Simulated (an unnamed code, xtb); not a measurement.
## A geometry optimisation of CH2AlClF with r2SCAN-D4/def2-SVP

The starting geometry of this gas-phase doublet has its atoms placed at random.

```xyz
6

C     1.0032    0.0411   -1.5109
Al   -0.5345   -0.1518   -0.6112
Cl    1.7607    0.1944    0.0418
F     0.7098    0.9921    0.9423
H     1.7067   -0.5661    1.1474
H    -1.2005   -1.0753    0.8942
```

Q: One run relaxed it with r2SCAN-D4/def2-SVP. What is a likely outcome?

A: It ends as a structure with Cl3 bridging H5 and C1, given below by its coordinates. Distances that change by over a tenth: Al2–H6 (1.89 → 1.57 Å). Contacts that open: Al2–Cl3 (2.41 → 3.07 Å), Cl3–F4 (1.60 → 3.34 Å). Contacts that close: Al2–F4 (2.30 → 1.68 Å).

The energy falls by 8.23 eV over 20 steps:

```
step  E − E(last) (eV)
   1             8.231
   3             4.273
   5             1.296
   7             0.492
   9             0.220
  12             0.030
  14             0.003
  16             0.001
  18             0.000
  20             0.000
```

Final geometry (Å):

```xyz
6

C     0.9294   -0.6438   -1.0585
Al   -0.5176   -0.2069    0.1423
Cl    2.4992   -0.1927   -0.4501
F    -0.0490    0.5348    1.5761
H     2.6316    0.4232    0.7997
H    -2.0482   -0.4802   -0.1060
```

From the same start GFN2-xTB reaches the same bonding as this run.

From so rough a start the end depends on the optimiser's path, so another program may land elsewhere. The end wasn't checked by frequencies. Open shells are spin-unrestricted. Run with the unnamed code, 2.5 min on 1 thread of Intel(R) Xeon(R) Platinum 8259CL CPU @ 2.50GHz (Skylake/Cascade Lake), with other jobs on the host.
